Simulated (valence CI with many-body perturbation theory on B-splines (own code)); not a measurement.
**Sensitivity of CI+MBPT for Cs¹⁴⁺**

Computed by valence CI with perturbative core correlation (CI+MBPT): five valence electrons over a frozen Dirac-Fock core [Kr], a basis of 6 s, 6 p, 5 d, 5 f, 1 g functions for each j, with the one-electron correlation potential Σ1, the two-electron term Σ2, the three-electron term Σ3, Breit, model QED; selected CI, second order for the rest, scaled by the run's own slope (own B-spline code, finite nucleus).

No measured spectrum was set against this ion. As an estimate, terms of the open shell hold to 2 to 4 % of their energy, and close levels can change places. Among the levels kept, up to 420 cm⁻¹ of a level comes from second order outside the variational space, and about a tenth of that is noise between levels of different J, which matters for small intervals. Only levels of the ground parity were solved; by the run's estimate the other parity begins above the list, which can be wrong where configurations are misplaced.

The reference run has the lowest level 4d⁵ ⁶S_5/2 and an ionisation energy of 351.537 eV. Its largest variational space holds 9993 state functions.

Names give the largest LS component (configuration and term), which can be under half, so a name can repeat, a term be missing and a line seem to break the LS rules; names also repeat where a configuration has a term twice. Letters in brackets count levels of one name in rising energy.

Changed runs:
A. screening of Σ1 on → off
B. hole-hole ladder in Σ2 on → off
C. scale of Σ2 1 → 0
D. logarithmic knot step 0.27 → 1.1 (bad on purpose)

Excitation energies of the reference run in cm⁻¹, and shifts in cm⁻¹:

```csv
Level,Reference,A,B,C,D
4d⁵ ⁴G_5/2 [a],35589,-66,+1541,+2233,-98
4d⁵ ⁴G_7/2,45243,-4.5,+139,+3241,+18
4d⁵ ⁴G_11/2,46956,+7.8,-602,+4216,+44
4d⁵ ⁴D_3/2,47592,-19,+2425,+1225,+3.0
4d⁵ ⁴G_5/2 [b],48674,+14,+999,+2255,+59
4d⁵ ⁴G_9/2,49346,+23,-451,+3566,+68
4d⁵ ⁴P_1/2,53805,+2.3,+2745,+881,+59
4d⁵ ⁴D_7/2,59486,+39,+888,+2852,+111
4d⁵ ⁴D_5/2,64291,+18,+2605,+1543,+87
4d⁵ ⁴D_1/2,68090,+62,+2273,+1768,+176
4d⁵ ²I_11/2,68267,+43,-1807,+6104,+121
4d⁵ ⁴P_3/2,71156,+61,+2903,+667,+177
Ionisation energy (eV),351.537,+0.172,-0.142,-2.122,+0.165
```

Time and hardware: 5 timed runs behind this took 70 to 96 s of wall time each (median 85 s), on one thread of Arm Neoverse V1. The hosts were shared with other jobs, which can slow a run.
